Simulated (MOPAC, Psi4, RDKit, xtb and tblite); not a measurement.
Torsional profile of C12H8O3, SMILES c1coc(-c2ccc(-c3ccco3)o2)c1. Scanned: dihedral O3–C4–C5–O14; all other coordinates were relaxed at GFN2-xTB. Points at φ and −φ are mirror images. Heavy atoms are numbered in the order of the SMILES c1coc(-c2ccc(-c3ccco3)o2)c1, hydrogens after them in the order of the atoms that carry them; the mirror image has the same energies with the sign of each dihedral reversed.

Levels of theory: UFF // GFN2-xTB (RDKit); PM3, restricted, heats of formation // GFN2-xTB (MOPAC); GFN2-xTB (xtb and tblite); PBE-D3(BJ)/def2-SVP // GFN2-xTB (Psi4).

Energies relative to the lowest point of each profile, in eV; the last columns give the difference from PBE-D3(BJ):

```
φ / °    UFF    PM3  GFN2-xTB  PBE-D3(BJ)/def2-SVP  UFF − PBE-D3(BJ)/def2-SVP  PM3 − PBE-D3(BJ)/def2-SVP  GFN2-xTB − PBE-D3(BJ)/def2-SVP
-----  -----  -----  --------  -------------------  -------------------------  -------------------------  ------------------------------
-165   0.081  0.015     0.016                0.018                      0.063                     -0.003                          -0.003
-150   0.140  0.032     0.060                0.069                      0.071                     -0.037                          -0.009
-135   0.231  0.057     0.125                0.139                      0.091                     -0.082                          -0.015
-120   0.336  0.081     0.193                0.212                      0.124                     -0.131                          -0.019
-105   0.420  0.097     0.247                0.268                      0.152                     -0.171                          -0.022
-90    0.437  0.102     0.267                0.286                      0.152                     -0.184                          -0.019
-75    0.372  0.096     0.247                0.256                      0.117                     -0.160                          -0.009
-60    0.264  0.077     0.197                0.201                      0.063                     -0.124                          -0.004
-45    0.156  0.049     0.136                0.147                      0.009                     -0.098                          -0.011
-30    0.072  0.023     0.083                0.105                     -0.033                     -0.082                          -0.023
-15    0.017  0.006     0.047                0.080                     -0.063                     -0.074                          -0.033
0      0.000  0.000     0.034                0.072                     -0.072                     -0.072                          -0.037
15     0.017  0.006     0.047                0.080                     -0.063                     -0.074                          -0.033
30     0.072  0.023     0.083                0.105                     -0.033                     -0.082                          -0.023
45     0.156  0.049     0.136                0.147                      0.009                     -0.098                          -0.011
60     0.264  0.077     0.197                0.201                      0.063                     -0.124                          -0.004
75     0.372  0.096     0.247                0.256                      0.117                     -0.160                          -0.009
90     0.437  0.102     0.267                0.286                      0.152                     -0.184                          -0.019
105    0.420  0.097     0.247                0.268                      0.152                     -0.171                          -0.022
120    0.336  0.081     0.193                0.212                      0.124                     -0.131                          -0.019
135    0.231  0.057     0.125                0.139                      0.091                     -0.082                          -0.015
150    0.140  0.032     0.060                0.069                      0.071                     -0.037                          -0.009
165    0.081  0.015     0.016                0.018                      0.063                     -0.003                          -0.003
180    0.061  0.009     0.000                0.000                      0.061                      0.009                           0.000
```

UFF is furthest from PBE-D3(BJ)/def2-SVP at -105 (0.152 eV, above); its mean absolute difference over the points is 0.084 eV.

PM3 is furthest from PBE-D3(BJ)/def2-SVP at -90 (-0.184 eV, below); its mean absolute difference over the points is 0.099 eV.

GFN2-xTB is furthest from PBE-D3(BJ)/def2-SVP at 0 (-0.037 eV, below); its mean absolute difference over the points is 0.015 eV.
